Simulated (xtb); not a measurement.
xtb input:

```bash
xtb mol.xyz --gfn 1 --sp --chrg 1 --uhf 0
```
mol.xyz:
```
3

Ga     0.00000000     0.00000000     0.00000000
H     -0.00000000    -0.00000000    -1.52926086
H      0.00000000     0.00000000     1.52926086
```

Task: Which total energy does the run end on?

Result: -1.89432 Eh (GFN1-xTB).
